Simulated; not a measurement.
Calculated with an electronic-structure code (gas phase, PBE0-D4/def2-TZVP geometries, no zero-point term in ΔE). CCSD(T)/CBS is the MP2 limit (def2-TZVPP, def2-QZVPP) plus CCSD(T) − MP2 in def2-TZVPP, frozen cores. This one scheme is used for every species. DFT in def2-TZVPP. HSE06 is defined as in plane-wave codes. For Ga outer-core shells are correlated without core-valence functions, which leaves a few kJ/mol of doubt a bond. Scalar relativity is left out up to krypton. One conformer a species, not always the lowest.

Consider the ligand exchange at a Ga–N bond: `C[SiH2][GaH][NH2]` + HCl → `C[SiH2][GaH][Cl]` + NH₃.

Is it downhill or uphill in electronic energy at CCSD(T)/CBS, and by how much? (An estimate is asked.)

The program gave: Downhill: ΔE = -18.4 kcal/mol.

What do these levels give: LDA (SPW92), PBE-D4, revPBE-D4, PBE0-D4, r2SCAN0-D4, HSE06-D4, BHLYP-D4, revPBE, HSE06, MP2/def2-SVP, HF/def2-TZVPP, MP2/def2-QZVPP? (An estimate is asked.)

The calculation gave: LDA (SPW92) -16.7, PBE-D4 -19.3, revPBE-D4 -19.4, PBE0-D4 -20.5, r2SCAN0-D4 -20.8, HSE06-D4 -20.6, BHLYP-D4 -21.6, revPBE -20.2, HSE06 -20.6, MP2/def2-SVP -18.0, HF/def2-TZVPP -23.8, MP2/def2-QZVPP -18.6 kcal/mol.

Largest T1 diagnostic among the species: 0.014.

From PBE to PBE0 (25 % exact exchange), in def2-TZVPP and without D4, ΔE moves by −1.1 kcal/mol. Leaving LDA and LC-ωPBE aside and taking each functional with its dispersion term where it has one, the values, not all of them listed here, spread over 2.4 kcal/mol, from BHLYP-D4 to CAM-B3LYP-D4. LDA lies +2.7 kcal/mol from PBE without D4.

Wall times of runs on species here (2 to 12 atoms): revPBE-D4/def2-TZVPP single point (4 runs), 0.2 to 4.1 s each on 2 to 4 threads; CAM-B3LYP-D4/def2-TZVPP single point (4 runs), 0.25 to 8 s each on 2 to 4 threads; CCSD(T)/def2-QZVPP single point (2 runs), 0.95 to 10 s each on 2 threads; CCSD(T)/def2-TZVPP single point (4 runs), 0.25 s to 6.2 min each on 2 to 4 threads. They ran on various AMD EPYC, Arm Neoverse and Intel Xeon processors (where recorded). Some hosts were shared, and the program was a development build.
